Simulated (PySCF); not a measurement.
Cluster models of a semiconductor or oxide, Si5H12, surface changed. All species are isolated molecules in the gas phase. One relaxed conformer stands for each flexible species; it need not be the lowest. Strings in code marks are SMILES.

Computed with ωB97X-D3(BJ)/def2-TZVP // PBE0-D3(BJ)/def2-SVP (PySCF). All candidates: neutral, multiplicity 1. Delta-SCF ions had no search for a lower state. Excitations are Tamm–Dancoff values on a coarser integration grid. The basis has no diffuse functions, so Rydberg states are missing or too high.

| Property | Value |
|---|---|
| vertical ionisation energy (Delta-SCF) | 10.10 eV |
| T1 excitation (TDA) | 5.73 eV |
| HOMO–LUMO gap | 11.51 eV |

Problem. Say which member has these values.
A. `F[SiH2][Si]([SiH3])([SiH3])[SiH3]` (F–Si–Si–Si torsion 180°)
B. `[SiH3][Si]([SiH3])([SiH3])[SiH2]S` (Si–Si–Si–S torsion -59°, Si–Si–S–H torsion -180°)
C. `N[SiH2][Si]([SiH3])([SiH3])[SiH3]`
D. `N#C[SiH2][Si]([SiH3])([SiH3])[SiH3]`

Solution. D, `N#C[SiH2][Si]([SiH3])([SiH3])[SiH3]`. The others give `[SiH3][Si]([SiH3])([SiH3])[SiH2]S` (Si–Si–Si–S torsion -59°, Si–Si–S–H torsion -180°): 9.70 eV, 5.63 eV, 11.14 eV; `N[SiH2][Si]([SiH3])([SiH3])[SiH3]`: 9.34 eV, 5.56 eV, 11.04 eV; `F[SiH2][Si]([SiH3])([SiH3])[SiH3]` (F–Si–Si–Si torsion 180°): 9.91 eV, 5.46 eV, 11.20 eV
